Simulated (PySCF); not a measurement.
Magnetic shielding above rings: a mixed set.

Definitions: NICS(0) = −σiso at the ring centroid; NICS(1) = −σiso and NICS(1)zz = −σzz at ±1 Å along the ring normal z. Level: GIAO PBE0/pcSseg-1 (PySCF, non-relativistic, gas phase) on the GFN2-xTB geometries, one conformer each. Atom numbers follow the mapped SMILES.

Question: Order these rings by mean NICS(1)zz, lowest (most negative) first (ppm).
A. ring C2–C3–C4–P5–C6–C7 in `[SiH3:1][c:2]1[cH:3][cH:4][p:5][cH:6][cH:7]1`
B. ring C3–C4–S5–C6–P11 in `[CH3:1][O:2][c:3]1[cH:4][s:5][c:6]([C:7]([F:8])([F:9])[F:10])[p:11]1`
C. ring N2–C3–C4–C5–N6 in `[SiH3:1][N:2]1[CH2:3][CH2:4][CH2:5][N:6]1[CH:7]1[CH2:8][CH2:9]1`
D. ring C4–C5–C6–C7 in `[O:1]=[CH:2][NH:3][C@H:4]1[CH:5]=[CH:6][CH2:7]1`
E. ring C2–Si3–C4–C5 in `[CH3:1][C@@H:2]1[SiH2:3][CH2:4][C@H:5]1[F:6]`
F. ring C2–Si3–C4–C7–C9 in `[CH2:1]=[C:2]1[SiH2:3][C:4]([CH:5]=[O:6])=[C:7]([SiH3:8])[C:9]1=[CH2:10]`
G. ring C2–Si3–N4–C6–C7 in `[CH2:1]=[C:2]1[SiH2:3][N:4]([CH3:5])[CH2:6][C@@H:7]1[CH2:8][NH2:9]`

Answer: A (-26.5), B (-23.8), C (-8.9), G (-2.0), F (-0.5), D (0.7), E (3.1).

| SMILES | ring | NICS(0) | NICS(1) | NICS(1)zz | HOMA | rms pucker (Å) | ring atoms with four or more neighbours |
| --- | --- | --- | --- | --- | --- | --- | --- |
| [SiH3]c1ccpcc1 | 6-membered ring with P; formal bonds all aromatic | -6.7 | -10.5 | -26.5 | 0.93 | 0.00 | 0 |
| COc1csc(C(F)(F)F)p1 | 5-membered ring with P and S; formal bonds all aromatic | -12.2 | -11.2 | -23.8 | 0.71 | 0.00 | 0 |
| [SiH3]N1CCCN1C1CC1 | 5-membered ring with 2 N; formal bonds all single | -7.6 | -3.9 | -8.9 | – | 0.15 | 3 |
| C=C1[SiH2]N(C)C[C@@H]1CN | 5-membered ring with N and Si; formal bonds all single | -4.0 | -2.7 | -2.0 | – | 0.14 | 3 |
| C=C1[SiH2]C(C=O)=C([SiH3])C1=C | 5-membered ring with Si; formal bonds 1 double, 4 single | 1.9 | -2.9 | -0.5 | – | 0.02 | 1 |
| O=CN[C@H]1C=CC1 | 4-membered carbocycle; formal bonds 1 double, 3 single | 1.1 | -2.2 | 0.7 | – | 0.01 | 2 |
| C[C@@H]1[SiH2]C[C@H]1F | 4-membered ring with Si; formal bonds all single | -2.2 | -2.2 | 3.1 | – | 0.10 | 4 |

NICS(0) gives another order. The isotropic NICS(1) gives another order. HOMA uses Krygowski's 1993 parameters; it is left out where a ring has a four-coordinate atom, a triple bond, no multiple bond or a kind of bond without parameters. NICS(1) and NICS(1)zz are means over the two faces.

Cost: 7 timed runs behind this (PBE0/pcSseg-1 NMR shielding; inputs of 14 to 23 atoms) took 21 s to 2.3 min of wall time each (median 56 s), on one thread of various Arm Neoverse and Intel Xeon processors (where recorded). Some hosts were shared, so the times are rough.
